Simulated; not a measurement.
Reactions of `N=[C](O)[GaH2]`.

Isolated molecules relaxed with PBE0-D4/def2-TZVP; ΔE leaves out vibrations. CCSD(T)/CBS is the MP2 limit (def2-TZVPP, def2-QZVPP) plus CCSD(T) − MP2 in def2-TZVPP, frozen cores. This one scheme is used for every species. def2 core potentials past Kr. For Ga, I outer-core shells are correlated without core-valence functions, which leaves a few kJ/mol of doubt a bond. Scalar relativity is left out up to krypton. Each species was taken in one conformer, which may not be the lowest.

Question: Order these by ΔE at CCSD(T)/CBS, lowest first. (Estimate.)
A. `N=[C](O)[GaH2]` + HI → `[GaH2][I]` + `N=CO`
B. `N=[C](O)[GaH2]` + `[SiH3]P` → `P[SiH2][GaH2]` + `N=CO`
C. `N=[C](O)[GaH2]` + HCl → `N=C(O)Cl` + `[GaH3]`
D. `N=[C](O)[GaH2]` + `PP` → `P[PH][GaH2]` + `N=CO`
E. `N=[C](O)[GaH2]` + `C=N` → `C=[N][GaH2]` + `N=CO`
F. `N=[C](O)[GaH2]` + CH₃OH → `COC(=N)O` + `[GaH3]`

Answer: A (-154.3 kJ/mol), D (-65.7 kJ/mol), E (-40.5 kJ/mol), B (-29.0 kJ/mol), F (+10.2 kJ/mol), C (+49.4 kJ/mol).

Largest T1 diagnostic: 0.017, for `C=[N][GaH2]`.

Wall-clock times of runs on species here (2 to 10 atoms): PBE0-D4/def2-TZVPP single point (15 runs), 0.2 to 4.6 s each; PBE0-D4/def2-TZVP vibrational analysis (15 runs), 1.5 s to 2.4 min each. They ran on 2 to 4 threads of various Arm Neoverse and Intel Xeon processors (where recorded). Some hosts were shared, and the program was a development build.
